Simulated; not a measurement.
Lr1.7+, configuration [Xe] 4f14 5d10 5f14 6s(up 1, down 0.3) 6p6 7s2 (fractional occupations, a model configuration).

Method: scalar-relativistic Kohn-Sham, PBE, spin-polarised, spherical densities, point nucleus; computed with a radial shooting solver on a logarithmic mesh with Libxc functionals.

Energy parts (eV):
total: -1021703.68
kinetic: 1280243.66
electron-nucleus: -2657623.38
Hartree: 371516.72
exchange-correlation: -15840.68

Orbitals (lengths in bohr, moments of r in powers of bohr; <r^-3> diverges for s and p1/2):
orbital  occ.  eigenvalue (eV)      <r^2>  <r^-3>      <r>
1s up       1        -154370.0  0.0001855       -  0.01138
1s down     1        -154369.9  0.0001855       -  0.01138
2s up       1        -30218.68   0.002731       -  0.04776
2s down     1        -30218.64   0.002731       -  0.04776
2p up       3        -23845.41   0.002641   78270  0.04634
2p down     3        -23845.36   0.002641   78270  0.04634
3s up       1        -7905.758    0.01760       -   0.1238
3s down     1        -7905.719    0.01760       -   0.1238
3p up       3        -6183.281    0.02000   19870   0.1312
3p down     3        -6183.242    0.02000   19870   0.1312
3d up       5        -4965.129    0.01686    1955   0.1202
3d down     5        -4965.090    0.01686    1955   0.1202
4s up       1        -2154.476    0.07943       -   0.2653
4s down     1        -2154.415    0.07942       -   0.2653
4p up       3        -1595.868    0.09658    5541   0.2917
4p down     3        -1595.800    0.09657    5542   0.2917
4d up       5        -1131.527     0.1042   507.6   0.3012
4d down     5        -1131.451     0.1042   507.6   0.3012
4f up       7        -671.1020    0.09723   117.9   0.2897
4f down     7        -671.0294    0.09723   117.9   0.2897
5s up       1        -518.2386     0.3192       -   0.5344
5s down     1        -518.1294     0.3192       -   0.5343
5p up       3        -337.8776     0.4184    1466   0.6105
5p down     3        -337.7569     0.4181    1466   0.6104
5d up       5        -176.6340     0.5595   113.7   0.7020
5d down     5        -176.4298     0.5587   113.8   0.7015
5f up       7         -30.0913      1.141   14.99   0.9728
5f down     7         -29.7156      1.141   15.04   0.9725
6s up       1         -89.3433      1.509       -    1.162
6s down   0.3         -88.7659      1.511       -    1.163
6p up       3         -47.1409      2.442   228.9    1.474
6p down     3         -46.6915      2.457   226.9    1.478
7s up       1         -17.4267      9.623       -    2.937
7s down     1         -17.3810      9.662       -    2.943

The highest occupied level is 7s down at -17.381 eV. Summed over all electrons, <r^2> = 64.15 bohr^2, which gives a Langevin (diamagnetic) susceptibility term of -50.8 x 10^-6 cm^3/mol.

The run behind this took 0.41 s of wall time on one thread (processor not recorded).
